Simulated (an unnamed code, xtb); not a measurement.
PBE against PBE0 for GeCl4, multiplicity 1. Each level is taken at its own relaxed geometries (xtb for GFN2-xTB; the unnamed code for the rest; where no basis is named, def2-TZVP; DFT functionals carry a dispersion term only where D3 is named).

The structure compared is the lowest at PBE0 among those that both levels reach and that pass the checks made (modes over 15 cm⁻¹, clear bonding, no singlet with degenerate open orbitals and, where defined, T1 under 0.022 for singlets or 0.03 for open shells and <S²> within 0.1 of the pure value). Its geometry at PBE0:

```xyz
5

Ge     0.0000     0.0000     0.0000
Cl     1.7284     0.0000    -1.2224
Cl     0.0000     1.7284     1.2224
Cl    -1.7284     0.0000    -1.2224
Cl     0.0000    -1.7284     1.2224
```
Charge 0, spin multiplicity 1.

| quantity | GFN2-xTB | PBE | PBE0 | PBE − PBE0 |
|---|---|---|---|---|
| D4h saddle (square planar; mode on Cl atoms) above the Td minimum (kcal/mol) | 35.7 | 47.3 | 53.0 | -5.8 |
| mean Cl–Ge bond (Å) | 2.128 | 2.140 | 2.117 | +0.023 |
| highest mode (cm⁻¹) | 352 | 436 | 463 | -26 |
| harmonic zero-point energy (kcal/mol) | 2.82 | 3.42 | 3.63 | -0.20 |

Energy differences are electronic, without zero-point terms. The ab initio and DFT runs are restricted. Only some starts were tried; other isomers or loose complexes may lie lower. Modes are matched by rank, not by symmetry. 

PBE0 is itself an approximate functional, so these are differences between two approximations. Differences are taken before rounding.
Bonds are judged by distance (1.2 times the sum of covalent radii, 1.32 for bridging hydrogen, 1.5 where pieces are held stiffly; atoms across a flat four-ring of two O, N, S or halogen bridges, and doubly bridged s-block atoms, are not joined).
